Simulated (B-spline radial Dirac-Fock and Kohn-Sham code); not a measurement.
## Ac⁸⁰⁺: eigenvalues, ΔSCF and the reference

System: the Ac⁸⁰⁺ ion, configuration [He] 2s2 2p5.

The density-functional columns are spherical, spin-unpolarised Dirac-Kohn-Sham results without Breit or QED terms: −ε is minus the orbital energy of the initial state and ΔSCF the difference of two total energies. The reference in the last column comes from Dirac-Fock energy differences between relaxed states, corrected for Breit and QED terms. All numbers are from a radial B-spline solver, in eV; a selection of levels is shown. For the 1s level of heavy atoms much of the gap between ΔSCF and the reference is the Breit and QED part, -623.2 eV here; for other levels the error of the functional can be larger.

| level | LDA −ε | LDA ΔSCF | Dirac-Fock |
| --- | --- | --- | --- |
| K | 115365.9 | 116170.7 | 115532.6 |
| L1 | 27668.5 | 27868.9 | 27844.3 |
| L2,3 | 24878.0 | 25097.6 | 25029.6 |

Values without a named source are computed, but for edge energies of neutral atoms, which are taken from tables.
